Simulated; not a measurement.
Polarisabilities and homonuclear dispersion coefficients (atomic units). Level of theory: scalar-relativistic Kohn-Sham, LDA (Slater exchange, Perdew-Wang correlation), spin-unpolarised, spherical densities, finite nucleus; Fermi nuclear charge, rms radius of each element as measured or else 0.836 A^(1/3) + 0.57 fm (a radial shooting solver on a logarithmic mesh with Libxc functionals). Response by self-consistent Sternheimer equations with the Hartree and adiabatic LDA kernel, the relativistic mass of each level held fixed and spin-orbit coupling left out. For heavy and open-shell atoms this level of theory can miss by tens of per cent. "Uncoupled" leaves out the induced potential. Quadrupole and octupole values are given only where no p, d or f shell is open.

species,configuration,alpha1 (bohr^3),"alpha1, uncoupled",alpha2 (bohr^5),alpha3 (bohr^7),C6,C8,recommended alpha1
Gd+,[Xe] 4f7 5d1 6s1,65.42,103.2,-,-,600.4,-,-
La,[Xe] 5d1 6s2,184.4,362.8,-,-,3260,-,215 +/- 20
No,[Rn] 5f14 7s2,101.3,175.0,1920,39820,1337,124000,110 +/- 6
Os3+,[Xe] 4f14 5d5,7.312,11.02,-,-,40.99,-,-
Yb2+,[Xe] 4f14,7.766,19.71,19.40,244.9,37.17,524.4,-
Re3+,[Xe] 4f14 5d4,7.608,11.29,-,-,41.37,-,-
Er3+,[Xe] 4f11,5.024,9.974,-,-,26.00,-,-

Recommended values: Schwerdtfeger and Nagle, table of static dipole polarisabilities (2023 update), measured or computed.

Beside tabulated values, note that spin-unpolarised runs miss the spin-polarisation part of the exchange energy of open shells.

Timing: 7 timed runs behind this took 1 to 8.6 s of wall time each (median 1.5 s), on one thread (processor not recorded).
